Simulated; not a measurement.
`BrB1CN1`, relaxed with RKS PBE0-D4/def2-TZVP from a PBE-D4/def2-SVP geometry. The force threshold is 0.005 eV/Å; the program also tests the step.

Total charge 0; spin multiplicity 1.

Start:

```xyz
7

Br    0.694    2.503    0.921
B     0.191    0.779    0.319
C     0.226   -0.449   -0.657
N    -0.582   -0.304    0.585
H     1.051   -1.189   -0.631
H    -0.330   -0.446   -1.617
H    -1.250   -0.893    1.080
```

```csv
step,energy (eV),largest force (eV/Å),largest move (Å)
1,-73288.0126,0.657,0.000
2,-73288.0431,0.281,0.018
3,-73288.0465,0.028,0.012
4,-73288.0466,0.011,0.002
5,-73288.0466,0.012,0.002
6,-73288.0466,0.004,0.001
```

End:

```xyz
7

Br    0.689    2.478    0.908
B     0.186    0.763    0.315
C     0.227   -0.444   -0.654
N    -0.578   -0.304    0.580
H     1.037   -1.172   -0.623
H    -0.324   -0.439   -1.594
H    -1.236   -0.883    1.067
```

Hardware: 2 threads of an Arm Neoverse V2 on a shared host. Wall time 22 s, peak host memory 0.35 GiB.
